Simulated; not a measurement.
`Sc1ccc(C#Cc2ccc(C#Cc3ccccc3)cc2)cc1`. The state is a triplet with charge 0. Geometry r2SCAN-D4/def2-SVP, that of the neutral singlet; atoms count from 1.

Cartesian coordinates in Å:
```
S 8.229 -3.286 -4.151
C 6.709 -2.732 -3.444
C 5.482 -3.389 -3.642
C 4.319 -2.902 -3.055
C 4.341 -1.743 -2.250
C 3.151 -1.249 -1.645
C 2.129 -0.830 -1.115
C 0.943 -0.344 -0.496
C 0.131 0.618 -1.138
C -1.026 1.090 -0.532
C -1.418 0.620 0.742
C -2.603 1.103 1.364
C -3.623 1.518 1.900
C -4.809 2.001 2.525
C -6.046 1.350 2.320
C -7.203 1.826 2.934
C -7.152 2.954 3.761
C -5.932 3.606 3.972
C -4.769 3.138 3.362
C -0.606 -0.342 1.384
C 0.550 -0.814 0.777
C 5.578 -1.089 -2.059
C 6.742 -1.575 -2.644
H 7.721 -4.364 -4.787
H 5.435 -4.290 -4.261
H 3.371 -3.421 -3.216
H 0.425 0.988 -2.124
H -1.647 1.834 -1.037
H -6.081 0.470 1.673
H -8.154 1.313 2.766
H -8.062 3.324 4.242
H -5.886 4.487 4.617
H -3.814 3.644 3.523
H -0.900 -0.712 2.370
H 1.171 -1.558 1.283
H 5.616 -0.190 -1.439
H 7.689 -1.053 -2.480
```

Single mean-field runs in def2-TZVP are fitted with def2-universal-jkfit. At PBE0-D4/def2-TZVP a singlet of charge 0 lies 2.99 eV below the triplet at the same geometry.

**Question.** Estimate the Mulliken populations of the heavy atoms from the PBE0/def2-TZVP orbitals of the program.

**Answer.** 
```csv
atom,charge (e),spin (α − β)
S1,-0.16,0.00
C2,0.20,0.01
C3,-0.23,0.00
C4,-0.19,0.03
C5,0.01,-0.06
C6,0.11,0.48
C7,0.10,-0.17
C8,0.05,0.53
C9,-0.21,0.09
C10,-0.21,0.09
C11,0.05,0.53
C12,0.10,-0.17
C13,0.11,0.47
C14,0.02,-0.06
C15,-0.19,0.03
C16,-0.14,0.00
C17,-0.09,0.01
C18,-0.14,0.00
C19,-0.19,0.03
C20,-0.21,0.09
C21,-0.21,0.09
C22,-0.18,0.03
C23,-0.20,0.00
```
Mulliken values depend strongly on the basis.

**Question.** Where does the spin sit?

**Answer.** Summed by element: S 0.00, C 2.02, H -0.02, of 2 unpaired in all. Largest on single atoms: C11 0.53, C8 0.53, C6 0.48.

**Question.** And the Mayer bond orders between heavy atoms (over 0.3)?

**Answer.** S1–C2 1.09 (1.77 Å); C2–C3 1.34 (1.41 Å); C2–C23 1.34 (1.41 Å); C3–C4 1.47 (1.39 Å); C4–C5 1.36 (1.41 Å); C5–C6 1.07 (1.42 Å); C5–C22 1.35 (1.41 Å); C6–C7 2.40 (1.22 Å); C7–C8 1.26 (1.42 Å); C8–C9 1.09 (1.41 Å); C8–C21 1.09 (1.41 Å); C9–C10 1.71 (1.39 Å); C10–C11 1.09 (1.41 Å); C11–C12 1.26 (1.42 Å); C11–C20 1.09 (1.41 Å); C12–C13 2.40 (1.22 Å); C13–C14 1.06 (1.43 Å); C14–C15 1.37 (1.41 Å); C14–C19 1.37 (1.41 Å); C15–C16 1.46 (1.39 Å); C16–C17 1.41 (1.40 Å); C17–C18 1.41 (1.40 Å); C18–C19 1.46 (1.39 Å); C20–C21 1.71 (1.39 Å); C22–C23 1.48 (1.39 Å).
